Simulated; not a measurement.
Species: Se V. Configuration: [Ar] 3d10 4s2.

Method: scalar-relativistic Kohn-Sham, PBE, spin-unpolarised, spherical densities, point nucleus; computed with a radial shooting solver on a logarithmic mesh with Libxc functionals.

Energy parts (hartree):
total: -2426.13252
kinetic: 2475.87844
electron-nucleus: -5792.24313
Hartree: 976.63517
exchange-correlation: -86.40301

Orbitals (lengths in bohr, moments of r in powers of bohr; <r^-3> diverges for s and p1/2; r(max) is where P^2 peaks; r(90%) holds 90 % of the orbital's charge):
orbital,occ.,eigenvalue (hartree),<r^-3>,<r^4>,r(max),r(90%)
1s,2,-461.4975,-,0.00001763,0.02880,0.0788
2s,2,-60.97234,-,0.003544,0.1644,0.303
2p,6,-53.86233,1227,0.002579,0.1317,0.279
3s,2,-9.73531,-,0.2283,0.5021,0.855
3p,6,-7.50970,174.4,0.2802,0.5001,0.900
3d,10,-3.83301,20.16,0.5062,0.4521,1.03
4s,2,-2.26828,-,12.12,1.419,2.31
4p,0,-1.76663,20.07,20.21,1.587,2.63
5s,0,-0.95480,-,213.9,3.222,4.70

The highest occupied level is 4s at -61.723 eV. The density falls to 0.001 e/bohr^3 at r = 2.93 bohr. For comparison, the ionisation energy in NIST's Atomic Spectra Database is 68.3 eV (semi-empirical). In exact Kohn-Sham theory the highest level is minus the ionisation energy, but local and semilocal functionals leave it too shallow, through self-interaction and a potential that decays too fast; potentials with the right tail come closer.

The calculation behind this needed 0.07 s of wall time on one thread (processor not recorded).
